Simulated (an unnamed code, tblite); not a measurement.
Cost and result up the ladder for Mo2(O2CH)4 (C4H4Mo2O8) (18 atoms). Charge 0, multiplicity 1. Geometry: PBE-D4/def2-SVP.

```xyz
18

Mo   -0.906    0.282   -0.453
Mo    0.906   -0.282    0.452
O    -0.157    2.174   -0.940
C     1.047    2.421   -0.590
H     1.478    3.418   -0.831
O     1.779    1.572    0.025
O    -0.285   -0.442   -2.315
C     0.883   -0.960   -2.368
H     1.246   -1.355   -3.343
O     1.651   -1.044   -1.350
O    -1.778   -1.572   -0.026
C    -1.048   -2.420    0.591
H    -1.480   -3.416    0.836
O     0.157   -2.174    0.940
O    -1.651    1.043    1.349
C    -0.883    0.959    2.367
H    -1.247    1.352    3.342
O     0.285    0.441    2.314
```

The unnamed code on 4 threads of Arm Neoverse V1 on a shared host; xTB runs through tblite. Times are rough, summed over both states, and most runs start from the orbitals of an earlier one. No level here is sound enough to serve as a yardstick. The other state is a doublet.

In the def2 sets Mo takes a core potential; there is no spin–orbit coupling. The xTB rows come from tblite.

Raw xTB energies of ions are shifted by several eV.

```tsv
level	functions	wall time
GFN1-xTB	74	–
GFN2-xTB	70	–
PBE-D4/def2-SVP	250	25 s
PBE0-D4/def2-SVP	250	48 s
```

(1) Estimate what each level gives for the vertical IE (eV).

Results:

(1) 
| level | vertical IE (eV) | remarks |
| --- | --- | --- |
| GFN1-xTB | 12.93 | – |
| GFN2-xTB | 12.88 | – |
| PBE-D4/def2-SVP | 7.43 | restricted SCF unstable in HF (singlet) |
| PBE0-D4/def2-SVP | 7.26 | restricted SCF unstable in HF (singlet) |
